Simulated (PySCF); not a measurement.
A series of related compounds: TiCp*Me3 (C[c]12->[Ti+]345([CH3])([CH3])([CH3])<-[c]1(C)[c]->3(C)[c-]->4(C)[c]->52C, C₁₃H₂₄Ti); TiCp*H3, C₁₀H₁₈Ti; TiCp*Cl3, C₁₀H₁₅Cl₃Ti.

All values are calculated (PySCF 2.14): coordinates at the PBE0-D3(BJ)/def2-SVP level, σ from GIAO-B3LYP/pcSseg-1 (pcSseg-2 on Ti). Relativity neglected, no solvent, equivalent nuclei averaged, one conformer.

δ = σ(ref) − σ, references computed at the same level: 49Ti (-1001.30 ppm) against TiCl4.

How does the 49Ti shift change along the series?

Answers


| compound | change | δ (ppm) | HOMO–LUMO gap (eV) |
| --- | --- | --- | --- |
| TiCp*Me3 | ligand (all three): Cl to Me | 445 | 4.98 |
| TiCp*H3 | ligand (all three): Cl to H | 507 | 4.76 |
| TiCp*Cl3 | base | -279 | 4.31 |

The averaged C atoms aren't alike in the static structure (σ from 45 to 61 ppm); the average presumes fast exchange among these sites.

Time and hardware: 3 timed runs behind this (B3LYP/pcSseg-1 Ti:pcSseg-2 NMR shielding; inputs of 29 to 38 atoms) took 66 s to 2.2 min of wall time each, on 2 threads of various Intel Xeon processors. The hosts were shared with other jobs.
